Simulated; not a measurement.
All values below come from B3LYP-D3(BJ)/def2-SVP. No frequencies were computed at this level.

Input:
```yaml
crystal:
  periodic: [false, false, false]
  atoms:
    - { symbol: Mg, position_ang: [0.008608, -0.005603, -1.14606] }
    - { symbol: Zn, position_ang: [0.010805, 0.000863, 1.216831] }
    - { symbol: C, position_ang: [1.198849, -0.000036, -3.177091] }
    - { symbol: C, position_ang: [0.372495, 1.136525, -3.1731] }
    - { symbol: C, position_ang: [-0.963763, 0.701941, -3.170557] }
    - { symbol: C, position_ang: [-0.963453, -0.7033, -3.173016] }
    - { symbol: C, position_ang: [0.373201, -1.137239, -3.177046] }
    - { symbol: H, position_ang: [2.272891, 0.00049, -3.3259] }
    - { symbol: H, position_ang: [0.70397, 2.158781, -3.317508] }
    - { symbol: H, position_ang: [-1.833587, 1.333521, -3.312886] }
    - { symbol: H, position_ang: [-1.832821, -1.334808, -3.318417] }
    - { symbol: H, position_ang: [0.70513, -2.158634, -3.326399] }
    - { symbol: C, position_ang: [0.965061, 0.706236, 3.166418] }
    - { symbol: C, position_ang: [-0.376056, 1.14089, 3.157633] }
    - { symbol: C, position_ang: [-1.203713, -0.000121, 3.152894] }
    - { symbol: C, position_ang: [-0.37455, -1.139936, 3.158738] }
    - { symbol: C, position_ang: [0.965892, -0.703636, 3.167107] }
    - { symbol: H, position_ang: [1.82675, 1.334013, 3.331685] }
    - { symbol: H, position_ang: [-0.707505, 2.155558, 3.314278] }
    - { symbol: H, position_ang: [-2.271879, -0.000761, 3.304366] }
    - { symbol: H, position_ang: [-0.70469, -2.154983, 3.315636] }
    - { symbol: H, position_ang: [1.828466, -1.330159, 3.332491] }
basis:
  gaussian: { orbitals: def2-svp }
hamiltonian:
  xc: b3lyp
  dispersion: d3bj
relax:
  max_steps: 150
```

Output:

```
Functional definition: B3LYP
2665 factors; integrals over basis functions are off by at most 4.4e-4 eV
mean field evaluation 1: about -64361.6242 eV, gradient 9.0e1 eV
mean field evaluation 2: about -64315.3772 eV, gradient 1.6e2 eV
mean field evaluation 4: about -64382.5893 eV, gradient 6.7e0 eV
mean field evaluation 8: about -64382.8666 eV, gradient 6.6e-1 eV
mean field evaluation 16: about -64382.8678 eV, gradient 1.5e-4 eV
mean field -64382.86781082 eV, -2366.0267517724 hartree, gradient 2.1e-5 eV, S^2 0.000000; 0 other end points of the search recorded, 0 dependent functions left out
reference -64382.86819356 eV, -2366.0267658378 hartree; 56, 56 occupied and 183, 183 virtual orbitals, 2665 factors
relax step   1: F+E_penalty+E_count = -64384.00091392 eV  Δ(F+E_penalty+E_count) = +0.000e0 eV  max|allowed force component| = 8.106e-1 eV/Å  Δτ_max = 0.0000 Å  (30 SCF iters, accepted)
these checks for a lower state are left out or cut short: starts, cluster_reference, orbital_swaps, neighbouring_geometries, increment
2665 factors; integrals over basis functions are off by at most 4.5e-4 eV
mean field -64383.19638135 eV, -2366.0388265167 hartree, gradient 1.8e-5 eV, S^2 0.000000; 0 other end points of the search recorded, 0 dependent functions left out
reference -64383.19676863 eV, -2366.0388407490 hartree; 56, 56 occupied and 183, 183 virtual orbitals, 2665 factors
relax step   2: F+E_penalty+E_count = -64384.32151818 eV  Δ(F+E_penalty+E_count) = -3.206e-1 eV  max|allowed force component| = 6.629e-1 eV/Å  Δτ_max = 0.1109 Å  (30 SCF iters, accepted)
these checks for a lower state are left out or cut short: starts, cluster_reference, orbital_swaps, neighbouring_geometries, increment
2665 factors; integrals over basis functions are off by at most 4.5e-4 eV
mean field evaluation 32: about -64383.2387 eV, gradient 8.0e-6 eV
mean field -64383.23866040 eV, -2366.0403802430 hartree, gradient 7.7e-6 eV, S^2 0.000000; 0 other end points of the search recorded, 0 dependent functions left out
reference -64383.23904776 eV, -2366.0403944784 hartree; 56, 56 occupied and 183, 183 virtual orbitals, 2665 factors
relax step   3: F+E_penalty+E_count = -64384.35984721 eV  Δ(F+E_penalty+E_count) = -3.833e-2 eV  max|allowed force component| = 1.309e-1 eV/Å  Δτ_max = 0.0488 Å  (32 SCF iters, accepted)
these checks for a lower state are left out or cut short: starts, cluster_reference, orbital_swaps, neighbouring_geometries, increment
2665 factors; integrals over basis functions are off by at most 4.5e-4 eV
mean field -64383.24314337 eV, -2366.0405449893 hartree, gradient 7.8e-6 eV, S^2 0.000000; 0 other end points of the search recorded, 0 dependent functions left out
reference -64383.24353070 eV, -2366.0405592235 hartree; 56, 56 occupied and 183, 183 virtual orbitals, 2665 factors
relax step   4: F+E_penalty+E_count = -64384.36275732 eV  Δ(F+E_penalty+E_count) = -2.910e-3 eV  max|allowed force component| = 4.075e-2 eV/Å  Δτ_max = 0.0148 Å  (32 SCF iters, accepted)
these checks for a lower state are left out or cut short: starts, cluster_reference, orbital_swaps, neighbouring_geometries, increment
2665 factors; integrals over basis functions are off by at most 4.5e-4 eV
mean field -64383.24355571 eV, -2366.0405601425 hartree, gradient 1.8e-5 eV, S^2 0.000000; 0 other end points of the search recorded, 0 dependent functions left out
reference -64383.24394302 eV, -2366.0405743759 hartree; 56, 56 occupied and 183, 183 virtual orbitals, 2665 factors
relax step   5: F+E_penalty+E_count = -64384.36288767 eV  Δ(F+E_penalty+E_count) = -1.303e-4 eV  max|allowed force component| = 2.532e-3 eV/Å  Δτ_max = 0.0040 Å  (25 SCF iters, accepted)
2665 factors; integrals over basis functions are off by at most 4.5e-4 eV
mean field evaluation 64: about -64383.2436 eV, gradient 1.1e-4 eV
mean field -64383.24355571 eV, -2366.0405601425 hartree, gradient 1.8e-5 eV, S^2 0.000000; 1 other end points of the search recorded, 0 dependent functions left out
reference -64383.24394302 eV, -2366.0405743759 hartree; 56, 56 occupied and 183, 183 virtual orbitals, 2665 factors
Total energy: -64384.36327498 eV, -2366.0817090667 hartree
Atom 0 at     0.008528    -0.002483    -1.222971 Å, force    -0.000212     0.001331     0.001449 eV/Å
Atom 1 at     0.008921    -0.000556     1.266224 Å, force    -0.001058    -0.001070    -0.000037 eV/Å
Atom 2 at     1.215188     0.000263    -3.266163 Å, force    -0.002532    -0.000542    -0.000877 eV/Å
Atom 3 at     0.377680     1.152265    -3.263148 Å, force    -0.000488    -0.002435    -0.000725 eV/Å
Atom 4 at    -0.976728     0.711763    -3.260415 Å, force     0.001852    -0.001915    -0.001194 eV/Å
Atom 5 at    -0.976356    -0.712495    -3.261766 Å, force     0.002524     0.001251    -0.001111 eV/Å
Atom 6 at     0.378345    -1.152265    -3.265302 Å, force    -0.001007     0.002514    -0.001171 eV/Å
Atom 7 at     2.304557     0.000578    -3.294389 Å, force     0.001014     0.000116     0.000547 eV/Å
Atom 8 at     0.713989     2.188497    -3.288421 Å, force     0.000282     0.000995     0.000475 eV/Å
Atom 9 at    -1.858347     1.351879    -3.283185 Å, force    -0.000737     0.000671     0.000434 eV/Å
Atom 10 at    -1.857598    -1.353080    -3.285955 Å, force    -0.000806    -0.000509     0.000577 eV/Å
Atom 11 at     0.715218    -2.188259    -3.292840 Å, force     0.000349    -0.000895     0.000601 eV/Å
Atom 12 at     0.974418     0.713159     3.272520 Å, force    -0.002067    -0.001213     0.000156 eV/Å
Atom 13 at    -0.380487     1.152338     3.264588 Å, force     0.001238    -0.002206     0.000371 eV/Å
Atom 14 at    -1.216788    -0.000454     3.260816 Å, force     0.002319     0.000495     0.000047 eV/Å
Atom 15 at    -0.378991    -1.152118     3.266422 Å, force     0.000835     0.001953    -0.000360 eV/Å
Atom 16 at     0.975309    -0.711215     3.273654 Å, force    -0.001358     0.001792    -0.000296 eV/Å
Atom 17 at     1.855033     1.353888     3.285951 Å, force     0.001156     0.000754     0.000172 eV/Å
Atom 18 at    -0.717730     2.187921     3.270278 Å, force    -0.000495     0.001295     0.000224 eV/Å
Atom 19 at    -2.305913    -0.001137     3.262633 Å, force    -0.001423    -0.000091     0.000276 eV/Å
Atom 20 at    -0.714911    -2.188121     3.273578 Å, force    -0.000463    -0.001366     0.000254 eV/Å
Atom 21 at     1.856765    -1.350765     3.287989 Å, force     0.001077    -0.000924     0.000191 eV/Å
Dipole moment:     0.002732    -0.000758    -0.218454 e Å
```

Cost: around 2.0 core-minutes (rough).
